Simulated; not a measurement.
Reactions of F$_{2}$H$_{6}$Si$_{2}$Sn (`[F][Sn]([F])([SiH3])[SiH3]`).

Calculated with an electronic-structure code (gas phase, PBE0-D4/def2-TZVP geometries, no zero-point term in ΔE). CBS: MP2 limit from def2 TZ/QZ plus the TZ coupled-cluster correction, frozen cores. This one scheme is used for every species, atoms too. For atomizations the MP2-based limit and the directly extrapolated one differ by several kJ/mol either way, and by 10 to 25 for some Ge, Se and Sn compounds, so smaller differences from it don't rank the levels. Functionals use def2-TZVPP. B3LYP here is the variant with VWN-RPA as its local correlation; programs differ in this. Open shells (•) are unrestricted, without spin–orbit coupling. Spin–orbit coupling would lower the free atoms: a little for F, Si; strongly for Sn. Elements past krypton have def2 core potentials. Bonds to Ga, Ge, Sn are less sure, by a few kJ/mol each and by 10 to 20 or more in all where they break to atoms, as the def2 sets lack core-valence functions. Scalar relativity is left out up to krypton. One conformer a species, not always the lowest.

| reaction | MP2/CBS(def2) (kJ/mol) | CCSD/CBS(def2) (kJ/mol) | ωB97X-V (kJ/mol) | B3LYP-D4 (kJ/mol) | CCSD(T)/CBS(def2) (kJ/mol) |
| --- | --- | --- | --- | --- | --- |
| `[F][Sn]([F])([SiH3])[SiH3]` + `N#CO` → `N#CO[SiH3]` + `[F][SnH]([F])[SiH3]` | -61 | -60 | -58 | -55 | -57 |
| `[F][Sn]([F])([SiH3])[SiH3]` → 2 F• + 6 H• + 2 Si• + Sn• | 3293 | 3243 | 3294 | 3241 | 3286 |
| `[F][Sn]([F])([SiH3])[SiH3]` + H₂ → `[F][SnH]([F])[SiH3]` + SiH₄ | 20 | 10 | 8 | 15 | 15 |
| `[F][Sn]([F])([SiH3])[SiH3]` + `CCSCS` → `[SiH3]CSCS` + `[CH3][Sn]([F])([F])[SiH3]` | -9 | -2 | 2 | 4 | -4 |
| `[F][Sn]([F])([SiH3])[SiH3]` + `[OH][GeH2][F]` → `[F][SnH]([F])[SiH3]` + `[OH][GeH]([F])[SiH3]` | 25 | 20 | 18 | 20 | 21 |
| `[F][Sn]([F])([SiH3])[SiH3]` + `[OH][Al]([O][SiH3])[O][SiH3]` → `[SiH3][O][Al]([O][SiH3])[O][SiH3]` + `[F][SnH]([F])[SiH3]` | -74 | -77 | -75 | -72 | -73 |
| `[F][Sn]([F])([SiH3])[SiH3]` + `[SiH3]S[SiH2]S` → `[SiH3]S[SiH2]S[SiH3]` + `[F][SnH]([F])[SiH3]` | -43 | -35 | -36 | -32 | -36 |
| `[F][Sn]([F])([SiH3])[SiH3]` → `[SiH3]`• + `[F][Sn]([F])[SiH3]`• | 281 | 270 | 274 | 245 | 276 |
| `[F][Sn]([F])([SiH3])[SiH3]` + `[NH2][Ga]([NH2])[OH]` → `[NH2][Ga]([NH2])[O][SiH3]` + `[F][SnH]([F])[SiH3]` | -73 | -75 | -74 | -71 | -72 |
| `[F][Sn]([F])([SiH3])[SiH3]` → `[F][SnH]([F])[SiH3]` + `[SiH2]` | 290 | 265 | 278 | 269 | 271 |

Largest T1 diagnostic: 0.018, for `[F][Sn]([F])[SiH3]`•.

Wall times of runs on species here (2 to 16 atoms): PBE0-D4/def2-TZVPP single point (20 runs), 0.05 to 5.5 s each on 2 to 8 threads, plus one NVIDIA H100 GPU for 2 of the runs; wB97X-V/def2-TZVPP single point (20 runs), 0.15 to 13 s each on 2 to 8 threads, plus one NVIDIA H100 GPU for 2 of the runs; PBE0-D4/def2-TZVP relaxation (20 runs), 0.15 s to 2 min each on 2 to 8 threads, plus one NVIDIA H100 GPU for 3 of the runs; PBE0-D4/def2-TZVP vibrational analysis (16 runs), 0.15 s to 4.1 min each on 2 to 8 threads, plus one NVIDIA H100 GPU for one of the runs. They ran on various AMD EPYC, Arm Neoverse and Intel Xeon processors (where recorded). Some hosts and some GPUs were shared with other jobs. The program was a development build.
